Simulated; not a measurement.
Computed with an electronic-structure code on PBE0-D4/def2-TZVP structures; ΔE is electronic, products minus reactants. CCSD(T)/CBS adds triple-zeta CCSD(T) − MP2 to the extrapolated MP2 energy (def2 sets, frozen cores). This one scheme is used for every species. DFT in def2-TZVPP. For Br outer-core shells are correlated without core-valence functions, which leaves a few kJ/mol of doubt a bond. Scalar relativity is left out up to krypton. One conformer a species, not always the lowest.

Consider the ligand exchange at the Si–N bond: `NN[SiH3]` + `C=C(N)Br` → `C=C(Br)N[SiH3]` + `NN`.

Problem. Is it downhill or uphill in electronic energy at CCSD(T)/CBS, and by how much? (Estimate.)

Solution. Computed: Downhill: ΔE = -12.3 kJ/mol.

Problem. What do these levels give: PBE-D4, PBE0-D4, ωB97X-V, ωB97M-V, PBE, r2SCAN, HF/def2-TZVPP, CCSD/def2-TZVPP, HF/def2-QZVPP, MP2/def2-QZVPP, SCS-MP2/def2-QZVPP, MP2/CBS(def2)? (An estimate is asked.)

Solution. Computed: PBE-D4 -6.4, PBE0-D4 -7.8, ωB97X-V -7.8, ωB97M-V -8.0, PBE -3.4, r2SCAN -5.4, HF/def2-TZVPP -6.5, CCSD/def2-TZVPP -11.1, HF/def2-QZVPP -6.7, MP2/def2-QZVPP -13.0, SCS-MP2/def2-QZVPP -12.1, MP2/CBS(def2) -13.0 kJ/mol.

Largest T1 diagnostic among the species: 0.010.

In def2-TZVPP, CCSD(T) changes the Hartree–Fock value by −5.5 kJ/mol (the triples alone add −1.0 kJ/mol) and MP2 changes it by −6.3 kJ/mol. The D4 term adds −4.7 kJ/mol with B3LYP and −2.8 kJ/mol with PBE0; it sums over pairs of atoms, weighted by their polarisabilities, and B3LYP, whose exchange is more repulsive, gets the larger term.

B3LYP here is the variant with VWN-RPA as its local correlation; programs differ in this.

Wall-clock times of runs on species here (6 to 11 atoms): PBE-D4/def2-TZVPP single point (4 runs), 1.4 to 3.4 s each on 2 to 4 threads; wB97X-V/def2-TZVPP single point (4 runs), 2.3 to 12 s each on 2 to 4 threads; MP2/def2-QZVPP single point (3 runs), 10 to 38 s each on 2 to 4 threads; CCSD(T)/def2-QZVPP single point, 3.7 min on 2 threads. The processor was Arm Neoverse V1 (where recorded). Some hosts were shared with other jobs. The program was a development build.
